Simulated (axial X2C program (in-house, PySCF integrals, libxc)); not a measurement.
**Photoelectron levels of FrF by EOM-IP-CCSD**

Calculated with an axial X2C code built on PySCF integrals: two-component X2C with atomic mean-field Coulomb and Gaunt terms, Gaussian nuclei, basis Fr dyall-cv3z, F dyall-av3z with contracted cores.

R = 2.393 Å (near the PBE0 minimum at charge 0 of the determinant lowest at the starting distance; the state shown can have its own minimum elsewhere).

Hartree–Fock spinors of FrF (one of each Kramers pair; a window near the gap, which can cut inner shells):

| ω | occupied | ε (eV) | character |
| --- | --- | --- | --- |
| 1/2 | yes | -19.72 | 95% Fr p, 4% F p |
| 1/2 | yes | -15.17 | 69% Fr p, 29% F p |
| 3/2 | yes | -14.71 | 94% Fr p, 5% F p |
| 1/2 | yes | -11.80 | 96% F p, 2% Fr d |
| 3/2 | yes | -11.68 | 92% F p, 4% Fr p, 2% Fr d |
| 1/2 | yes | -10.84 | 65% F p, 26% Fr p, 5% Fr d |
| 1/2 | no | -0.04 | 71% Fr s, 29% Fr p |
| 1/2 | no | 0.33 | 100% Fr p |
| 3/2 | no | 0.33 | 100% Fr p |
| 1/2 | no | 0.56 | 80% Fr p, 19% Fr s |
| 1/2 | no | 1.10 | 64% Fr s, 35% Fr p |
| 1/2 | no | 1.18 | 83% Fr p, 14% Fr s, 2% Fr d |

Vertical ionisation energies of FrF to the states of FrF⁺:

```
Ω of FrF⁺  vertical IE (eV)  above lowest (cm⁻¹)                  ionised spinor  one-hole weight
      1/2             9.329                    0             80% F pσ, 10% Fr pσ             0.93
      3/2             9.815                 3914                        95% F pπ             0.93
      1/2             9.884                 4475                        95% F pπ             0.93
      1/2            14.990                45659  54% Fr pσ, 30% Fr pπ, 13% F pσ             0.96
      3/2            15.006                45784                       98% Fr pπ             0.97
      1/2            19.823                84634            69% Fr pπ, 28% Fr pσ             0.96
```

(1) How far does the lowest EOM-IP-CCSD energy lie from the Koopmans value −ε of the highest filled spinor?

(2) Take the first Ω = 1/2 and Ω = 3/2 rows of π character: how far apart are they, and which lies lower?

This point took 11 s on 1 thread of Arm Neoverse V1, with other jobs on the host.

Reference electrons by ω block (each with its −ω partner): 1/2: 28, 3/2: 14, 5/2: 5, 7/2: 1. 16 electrons of FrF correlated (inner shells frozen), 88 natural virtual spinors (a truncated set); levels can be off by some tenths of an eV. Roots sought by Ω: (1/2: 4, 3/2: 3, 5/2: 1); rows need 60 % one-particle weight and stop where some Ω has no more roots. Missing are any skipped roots, higher Ω and states of a further excitation; these come out far too high here and may in truth be low or lowest. T1 of the reference 0.010 (Lee–Taylor). Number of frozen shells: Fr 5 s, 4 p, 3 d, 1 f; F 1 s.

Results:

(1) 9.329 eV against 10.84 eV, a shift of -1.51 eV: relaxation of the final state lowers the energy and the loss of correlation raises it.

(2) E(3/2) − E(1/2) = 3914 − 4475 = -561 cm⁻¹ at EOM-IP-CCSD: inverted, Ω = 3/2 lower. Splittings at this level can be off by ten to twenty per cent.
